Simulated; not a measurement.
Reactions of C₂H₁₀SiSn (`C[SiH2][SnH2][CH3]`).

Computed with an electronic-structure code on PBE0-D4/def2-TZVP structures; ΔE is electronic, products minus reactants. CCSD(T)/CBS is the MP2 limit (def2-TZVPP, def2-QZVPP) plus CCSD(T) − MP2 in def2-TZVPP, frozen cores. This one scheme is used for every species. Elements past krypton have def2 core potentials. For Sn outer-core shells are correlated without core-valence functions, which leaves a few kJ/mol of doubt a bond. One conformer a species, not always the lowest.

| reaction | MP2/CBS(def2) (eV) |
| --- | --- |
| `C[SiH2][SnH2][CH3]` → `C[CH2][SnH2][SiH3]` | 0.53 |
| `C[SiH2][SnH2][CH3]` + HCl → `[CH3][SnH2][Cl]` + `C[SiH3]` | -0.79 |
| `C[SiH2][SnH2][CH3]` → `[CH3][SnH2][CH3]` + `[SiH2]` | 3.04 |
| `C[SiH2][SnH2][CH3]` + `CCBO` → `CCB(C)O` + `C[SiH2][SnH3]` | -0.21 |
| `C[SiH2][SnH2][CH3]` → `C[SiH](C)[SnH3]` | -0.13 |
| `C[SiH2][SnH2][CH3]` + `[OH][AlH2]` → `[CH3][SnH2][O][AlH2]` + `C[SiH3]` | -0.13 |
| `C[SiH2][SnH2][CH3]` + NH₃ → `[CH3][SnH2][SiH2]N` + CH₄ | -0.45 |
| `C[SiH2][SnH2][CH3]` + H₂O → `[CH3][SnH2][SiH2]O` + CH₄ | -0.84 |
| `C[SiH2][SnH2][CH3]` + `FBS` → `C[SiH2]B(F)S` + `[CH3][SnH3]` | 0.58 |
| `C[SiH2][SnH2][CH3]` + `CCO[SiH2]Cl` → `[CH3][SnH2][SiH2]Cl` + `CCO[SiH2]C` | 0.16 |

(1) Give the CCSD(T)/CBS values in the same order. (Estimate.)

Largest T1 diagnostic: 0.014, for `[SiH2]`.

## Answers

(1) Computed: 0.50, -0.77, 2.85, -0.26, -0.14, -0.14, -0.43, -0.84, 0.51, 0.15 eV.

Wall times of runs on species here (2 to 15 atoms): PBE0-D4/def2-TZVPP single point (24 runs), 0.2 to 6.5 s each on 2 to 4 threads, plus one NVIDIA H100 GPU for 4 of the runs; PBE0-D4/def2-TZVP vibrational analysis (16 runs), 0.8 s to 5.1 min each on 2 to 4 threads. They ran on various AMD EPYC, Arm Neoverse and Intel Xeon processors (where recorded). Some hosts and some GPUs were shared, so the times are rough. The program was a development build.
